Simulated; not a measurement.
A set of 12 reactions (ligand exchange), with CCSD(T)/CBS values in kJ/mol:

```
                                                                                              reaction      ΔE
                                                           `BB(C)F` + `CC(=O)O` → `CB(F)OC(C)=O` + BH₃  -133.5
                                                                      `CB(C)Cl` + H₂S → `CB(C)S` + HCl    11.2
                                       `[OH][Zr]([OH])([F])[I]` + H₂S → `[OH][Zr]([OH])([F])[SH]` + HI    63.7
`F[C]1=C([SiH3])[CH2][AlH]1` + `[OH][Al]([SH])[SH]` → `[SiH3][O][Al]([SH])[SH]` + `F[C]1=C[CH2][AlH]1`  -100.2
                                             `C[O][In]([OH])[OH]` + HBr → `[OH][In]([OH])[Br]` + CH₃OH  -114.4
                     `Cl[SiH2][S][GeH2][Cl]` + `CN[SiH2]Cl` → `C[N]([SiH2]Cl)[GeH2][Cl]` + `S[SiH2]Cl`    32.5
               `[SiH3][SiH]1NC[SiH2]1` + `[OH][SnH2][OH]` → `[OH][SnH2][O][SiH3]` + `C1N[SiH2][SiH2]1`  -101.5
                            `[F][GeH2][AlH2]` + `[CH3][Zn][TeH]` → `[CH3][Zn][Te][GeH2][F]` + `[AlH3]`   -67.0
                                                      `O[Si]Cl` + `CC(C)(C)O` → `CC(C)(C)O[Si]O` + HCl    -2.1
                                      `C[Se][SiH2]Cl` + `[SiH3][SeH]` → `C[Se][Se][SiH3]` + `[SiH3]Cl`    49.3
                                                      `B[SiH](C)CF` + `CNCF` → `BN(C)CF` + `C[SiH2]CF`  -170.2
                                                                   `BB(O)S` + `OCCO` → `BOCCO` + `OBS`  -166.9
```

Gas-phase electronic energies from the program, PBE0-D4/def2-TZVP geometries. CCSD(T)/CBS adds triple-zeta CCSD(T) − MP2 to the extrapolated MP2 energy (def2 sets, frozen cores). This one scheme is used for every species. Functionals use def2-TZVPP. B3LYP here is the variant with VWN-RPA as its local correlation; programs differ in this. def2 core potentials past Kr. For Br, Ge, I, In, Se, Sn, Te, Zr outer-core shells are correlated without core-valence functions, which leaves a few kJ/mol of doubt a bond. Scalar relativity is left out up to krypton. Each species was taken in one conformer, which may not be the lowest.

Give the mean, mean absolute and largest difference (level minus CCSD(T)/CBS, kJ/mol) for: B3LYP-D4, ωB97X-V, ωB97M-V, B2PLYP, PBE0, HF/def2-TZVPP, MP2/def2-TZVPP, CCSD(T)/def2-TZVPP, HF/def2-QZVPP, MP2/def2-QZVPP, SCS-MP2/def2-QZVPP, HF/CBS(def2), MP2/CBS(def2), CCSD/CBS(def2). (Estimate.)

The program gave:
| level | mean | mean absolute | largest |
| --- | --- | --- | --- |
| B3LYP-D4 | 0.2 | 2.9 | -8.2 |
| ωB97X-V | 1.4 | 2.2 | 4.7 |
| ωB97M-V | -0.3 | 2.1 | -4.1 |
| B2PLYP | -0.5 | 3.0 | 5.9 |
| PBE0 | 6.2 | 8.3 | 18.8 |
| HF/def2-TZVPP | -5.4 | 12.1 | -29.9 |
| MP2/def2-TZVPP | -2.9 | 4.1 | -8.8 |
| CCSD(T)/def2-TZVPP | -1.0 | 1.9 | -4.8 |
| HF/def2-QZVPP | -6.0 | 12.5 | -32.5 |
| MP2/def2-QZVPP | -2.5 | 3.8 | -10.0 |
| SCS-MP2/def2-QZVPP | -3.2 | 4.3 | -12.6 |
| HF/CBS(def2) | -6.1 | 12.5 | -32.8 |
| MP2/CBS(def2) | -1.9 | 3.9 | -11.6 |
| CCSD/CBS(def2) | -0.2 | 2.0 | -5.2 |

The largest T1 diagnostic in the set is 0.017, for `[OH][Zr]([OH])([F])[SH]` (customary mark 0.02).

CCSD(T)/CBS is a level of theory with its own doubt, and the functionals carry their triple-zeta basis error, so these figures describe this set and don't rank the functionals.

Wall times of runs on species here (2 to 17 atoms): PBE0-D4/def2-TZVPP single point (46 runs), 0.2 to 15 s each on 2 to 4 threads, plus one NVIDIA H100 GPU for 5 of the runs; B97M-V/def2-TZVPP single point (35 runs), 0.55 to 15 s each on 2 to 4 threads, plus one NVIDIA H100 GPU for 2 of the runs; CCSD(T)/def2-QZVPP single point (11 runs), 0.95 to 87 s each on 2 threads, plus one NVIDIA H100 GPU for 2 of the runs; wB97M-V/def2-TZVPP single point (46 runs), 0.7 to 19 s each on 2 to 4 threads, plus one NVIDIA H100 GPU for 5 of the runs; PBE0-D4/def2-TZVP relaxation (46 runs), 0.6 s to 2 min each on 2 to 4 threads, plus one NVIDIA H100 GPU for 8 of the runs; PBE0-D4/def2-TZVP vibrational analysis (33 runs), 1.5 s to 3.7 min each on 2 to 4 threads, plus one NVIDIA H100 GPU for one of the runs. They ran on various AMD EPYC and Arm Neoverse processors (where recorded). Some hosts and some GPUs were shared with other jobs. The program was a development build.
